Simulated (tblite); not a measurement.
Species: C7H12O2S.
Numbering: `[CH3:1][C@:2]1([C:3](=[O:4])[OH:5])[CH2:6][C@@H:7]([CH2:8][SH:9])[CH2:10]1` (hydrogens: H11, H12, H13 on C1; H14 on O5; H15, H16 on C6; H17 on C7; H18, H19 on C8; H20 on S9; H21, H22 on C10)

Computed with GFN2-xTB (tblite), gas phase: L-BFGS steps from a force-field or distance-geometry start until the largest atomic force falls under 0.01 eV/Å.

The end geometry, which sets the zero of energy:
```
atom  x, y, z in Å
C1     -2.0441   -1.2486    0.1033
C2     -0.9180   -0.2286    0.1627
C3     -1.4534    1.1796    0.2889
O4     -1.0168    2.0262    1.0237
O5     -2.4642    1.4205   -0.5541
C6      0.1088   -0.3090   -0.9966
C7      1.2471   -0.4819    0.0229
C8      2.1942    0.6987    0.0997
S9      3.1296    0.9235   -1.4537
C10     0.2139   -0.5230    1.1653
H11    -1.6316   -2.2459   -0.0311
H12    -2.6191   -1.2319    1.0273
H13    -2.7094   -1.0277   -0.7276
H14    -2.7556    2.3424   -0.4717
H15     0.1882    0.5843   -1.6134
H16    -0.0524   -1.1682   -1.6430
H17     1.8160   -1.4066   -0.0993
H18     1.6405    1.6273    0.2351
H19     2.9101    0.5875    0.9147
H20     3.7406   -0.2602   -1.4240
H21     0.3422    0.2521    1.9181
H22     0.1230   -1.4911    1.6512
```

Problem. These geometries come from the run, each turned onto the end geometry. Order them by energy, lowest first.
A.
```
atom  x, y, z in Å
C1     -2.0518   -1.2682    0.1467
C2     -0.9637   -0.2047    0.1719
C3     -1.5410    1.1860    0.3128
O4     -1.1672    2.0156    1.0992
O5     -2.4910    1.4491   -0.5934
C6      0.0307   -0.2739   -1.0150
C7      1.1911   -0.5219   -0.0352
C8      2.2346    0.5782    0.0150
S9      3.1937    0.6884   -1.5521
C10     0.1993   -0.4759    1.1463
H11    -1.6074   -2.2304   -0.0964
H12    -2.5176   -1.3590    1.1261
H13    -2.8143   -1.0366   -0.5957
H14    -2.7983    2.3659   -0.5002
H15     0.1184    0.6393   -1.5979
H16    -0.1864   -1.0946   -1.6918
H17     1.6833   -1.4870   -0.1734
H18     1.7528    1.5475    0.1486
H19     2.9323    0.4098    0.8340
H20     4.3194    0.1420   -1.0952
H21     0.3746    0.3503    1.8339
H22     0.0982   -1.4006    1.7102
```
B.
```
atom  x, y, z in Å
C1     -2.0426   -1.2508    0.1151
C2     -0.9234   -0.2215    0.1607
C3     -1.4815    1.1756    0.3156
O4     -1.0816    2.0049    1.0897
O5     -2.4778    1.4262   -0.5424
C6      0.0837   -0.2861   -1.0162
C7      1.2386   -0.4712   -0.0182
C8      2.1968    0.6998    0.0640
S9      3.2238    0.8472   -1.4398
C10     0.2270   -0.5165    1.1424
H11    -1.6220   -2.2478    0.0085
H12    -2.6240   -1.2143    1.0343
H13    -2.7028   -1.0547   -0.7258
H14    -2.7920    2.3382   -0.4337
H15     0.1477    0.6138   -1.6246
H16    -0.0835   -1.1405   -1.6672
H17     1.7958   -1.3991   -0.1666
H18     1.6525    1.6423    0.1291
H19     2.8634    0.6087    0.9229
H20     3.8718   -0.3051   -1.2747
H21     0.3722    0.2551    1.8961
H22     0.1475   -1.4847    1.6292
```
C.
```
atom  x, y, z in Å
C1     -2.0319   -1.2861    0.1231
C2     -0.9612   -0.1951    0.1495
C3     -1.5701    1.1844    0.3252
O4     -1.3141    1.9517    1.2186
O5     -2.4554    1.5045   -0.6189
C6      0.0773   -0.2481   -1.0040
C7      1.1780   -0.5974    0.0170
C8      2.2879    0.4386    0.0344
S9      2.9606    0.5936   -1.6744
C10     0.1660   -0.4387    1.1706
H11    -1.5726   -2.2339    0.4115
H12    -2.8133   -1.0704    0.8478
H13    -2.4813   -1.4191   -0.8603
H14    -2.7794    2.3999   -0.4274
H15     0.2591    0.7134   -1.4748
H16    -0.0882   -0.9759   -1.7914
H17     1.5879   -1.6068   -0.0774
H18     1.8506    1.4112    0.2676
H19     3.0760    0.2266    0.7568
H20     4.2687    0.5305   -1.4055
H21     0.3350    0.4356    1.7967
H22     0.0099   -1.2989    1.8137
```
D.
```
atom  x, y, z in Å
C1     -2.0598   -1.2725    0.1358
C2     -0.9404   -0.2439    0.1759
C3     -1.4845    1.1582    0.3301
O4     -1.0540    2.0027    1.0687
O5     -2.4688    1.4138   -0.5387
C6      0.0458   -0.2761   -1.0223
C7      1.2191   -0.4799   -0.0506
C8      2.1845    0.6855    0.0339
S9      3.2740    0.8073   -1.4262
C10     0.2346   -0.5085    1.1324
H11    -1.6641   -2.2574   -0.1003
H12    -2.5711   -1.3260    1.0956
H13    -2.7839   -0.9958   -0.6270
H14    -2.7498    2.3392   -0.4657
H15     0.0985    0.6458   -1.5967
H16    -0.1219   -1.1039   -1.7048
H17     1.7598   -1.4156   -0.2101
H18     1.6378    1.6290    0.0725
H19     2.8299    0.6128    0.9095
H20     4.0363   -0.2519   -1.1259
H21     0.3853    0.3044    1.8402
H22     0.1822   -1.4479    1.6721
```
E.
```
atom  x, y, z in Å
C1     -2.0478   -1.2635    0.1298
C2     -0.9659   -0.1934    0.2055
C3     -1.5856    1.1788    0.3512
O4     -1.3202    1.9833    1.2049
O5     -2.4665    1.4312   -0.6239
C6      0.0370   -0.2452   -0.9709
C7      1.1825   -0.5442    0.0094
C8      2.3055    0.4743    0.0159
S9      3.0477    0.6147   -1.6672
C10     0.1923   -0.4482    1.1880
H11    -1.6086   -2.2484    0.2746
H12    -2.8166   -1.1074    0.8828
H13    -2.5195   -1.2392   -0.8487
H14    -2.8232    2.3292   -0.5373
H15     0.1377    0.6878   -1.5173
H16    -0.1680   -1.0354   -1.6856
H17     1.5995   -1.5436   -0.1264
H18     1.9244    1.4627    0.2751
H19     3.0924    0.1876    0.7108
H20     4.3233    0.4963   -1.3030
H21     0.3699    0.3957    1.8503
H22     0.0992   -1.3538    1.7805
```

Solution. B (0.005 eV), D (0.027 eV), A (0.069 eV), E (0.121 eV), C (0.221 eV).

In the order of the answer:

| step | E above end (eV) | largest force (eV/Å) | rms force component (eV/Å) | rms distance from end (Å) | rms bond change (Å) | bond most changed (Å) |
| --- | --- | --- | --- | --- | --- | --- |
| 94 | 0.005 | 0.05 | 0.012 | 0.069 | 0.000 | C8–H18 +0.001 |
| 69 | 0.027 | 0.20 | 0.050 | 0.129 | 0.002 | S9–H20 +0.007 |
| 59 | 0.069 | 0.12 | 0.041 | 0.212 | 0.003 | C8–S9 +0.013 |
| 24 | 0.121 | 0.12 | 0.031 | 0.311 | 0.004 | C8–S9 +0.018 |
| 8 | 0.221 | 0.32 | 0.110 | 0.336 | 0.005 | C8–S9 +0.016 |

What follows is the cost of the whole relaxation. The run took 1.1 s of wall time on Arm Neoverse V1, one thread, no GPU, shared host.
